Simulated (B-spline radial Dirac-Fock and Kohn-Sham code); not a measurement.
## Mt: non-radiative channels of the 3s vacancy

System: neutral meitnerium in the configuration [Rn] 5f14 6d7 7s2 (predicted ground configuration).

Method: a relativistic independent-particle model: LDA orbitals of the hole state, radiative multipoles to third order, Auger rates from the Coulomb interaction with a continuum orbital, Dirac-Fock energies. Computed with a radial atomic solver. Kinetic energies are configuration averages from the vacuum level; the two-hole energies are estimated from single-hole states.

```
transition  kinetic energy (eV)  width (meV)  share (%)
   M1-M2O3                50.92          439        2.1
   M1-M3N2                157.2         1000        4.7
   M1-M4N1                675.4          586        2.8
   M1-M5N1               1065.0          761        3.6
   M1-M3N5               1269.9          638        3.0
   M1-M3N6               1750.9         4080       19.2
   M1-M3N7               1782.9         4670       22.0
   M1-M3O6               2638.4          525        2.5
   M1-M3O7               2643.8          588        2.8
   M1-M5N7               2929.5          384        1.8
```

Coster-Kronig rates are the weakest part of this model and often come out 1.5 to 2.5 times too large. The listed channels hold 64 % of the non-radiative rate. Summed by principal shells, of 21.3 eV in all: MMN 70.3 %, MMO 17.5 %, MNN 6.7 %, MNO 2.5 %, MMP 2.3 %, MNP 0.3 %.
